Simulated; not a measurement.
**Counterpoise correction, worked out**

The pair of K⁺ (SMILES [K+], atom 1) and CH2O2 (SMILES OC=O, atoms 2–6), both closed shells, in one local arrangement (a lower one may exist), relaxed at PBE0-D4/def2-TZVP:

```
6
angstrom
K -0.2896 0.0145 -3.2362
O 0.4661 0.2969 1.4515
C -0.2313 -0.2507 0.4930
O -0.0928 -0.0249 -0.6905
H 1.1180 0.9162 1.0859
H -0.9703 -0.9520 0.8964
```

Program: an electronic-structure code. Basis: def2-TZVPPD. Cores are frozen in the correlated methods. The outer core shell of Li, Na, Mg and K is correlated. The def2 sets are not built for correlating such inner shells, so the correlated values are less sure here.

CCSD(T) total energies in eV:

| system | geometry | basis functions | energy |
| --- | --- | --- | --- |
| pair | pair | all | -21462.00293 |
| K⁺ | as in the pair | all (partner as ghosts) | -16304.29093 |
| CH2O2 | as in the pair | all (partner as ghosts) | -5156.88021 |
| K⁺ | as in the pair | its own | -16304.24723 |
| CH2O2 | as in the pair | its own | -5156.87440 |
| K⁺ | free (PBE0-D4 minimum) | its own | -16304.24723 |
| CH2O2 | free (PBE0-D4 minimum) | its own | -5156.91090 |

(1) Work out the interaction energy with and without the counterpoise correction, the superposition error, and the binding energy from the relaxed fragments.

T1 diagnostic: at most 0.017.

Answers

(1) Without correction: -21462.00293 − (-16304.24723) − (-5156.87440) = -0.88130 eV.
With correction (each fragment in the whole basis): -21462.00293 − (-16304.29093) − (-5156.88021) = -0.83179 eV = -19.18 kcal/mol.
The superposition error is the difference, 0.04951 eV, 6 % of the uncorrected value: each fragment borrows its partner's functions.
Deformation from the free shapes: 0.00000 eV for K⁺ and 0.03650 eV for CH2O2.
Binding energy from relaxed fragments: -0.83179 + 0.00000 + 0.03650 = -0.79529 eV = -18.34 kcal/mol (electronic, without zero-point energy; negative means bound). For comparison, the corrected interaction energy by CCSD(T) at an estimated basis limit (MP2 extrapolated from triple and quadruple zeta, plus CCSD(T) − MP2 in triple zeta) is -0.879 eV; triple zeta with the correction binds less.

For scale, one of the runs: CCSD(T)/def2-TZVPPD, 187 basis functions, launched by `dft run in.yaml --threads 2 --pin off --events-out ev --progress --plain --max-ram 5222MiB`. The run took 67 s on 2 CPU threads (shared host), with 2.1 GiB of host memory at its peak.
